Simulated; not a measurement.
Species: the curium ion Cm74+. Configuration: [Ar] 3d3 5p1 (not the ground configuration).

Method: Dirac Kohn-Sham, LDA (Slater exchange, Perdew-Wang correlation), spin-unpolarised, spherical densities, finite nucleus; open shells fill j = l - 1/2 first; Fermi nuclear charge, rms radius 5.8153 fm; computed with a radial shooting solver on a logarithmic mesh with Libxc functionals.

Energy parts (eV):
| part | energy |
|---|---|
| total | -677001.45 |
| kinetic | 885356.05 |
| electron-nucleus | -1627648.69 |
| Hartree | 72626.54 |
| exchange-correlation | -7335.35 |

Orbitals (lengths in bohr, moments of r in powers of bohr; <r^-3> diverges for s and p1/2):
orbital  occ.  eigenvalue (eV)  <r^-3>
1s1/2       2        -134425.4       -
2s1/2       2        -30361.31       -
2p1/2       2        -29613.65       -
2p3/2       4        -24826.28   41860
3s1/2       2        -11616.45       -
3p1/2       2        -11315.41       -
3p3/2       4        -10069.57   11980
3d3/2       3        -9655.385    2179
3d5/2       0        -9395.575    1639
5p1/2       1        -3584.073       -
5p3/2       0        -3355.012    2353

The highest occupied level is 5p1/2 at -3584.1 eV. The configuration is held as typed, so some empty levels lie below it. Summed over all electrons, <r^2> = 0.4311 bohr^2, which gives a Langevin (diamagnetic) susceptibility term of -0.341 x 10^-6 cm^3/mol.

Time and hardware: the calculation behind this took 0.07 s on one thread (processor not recorded).
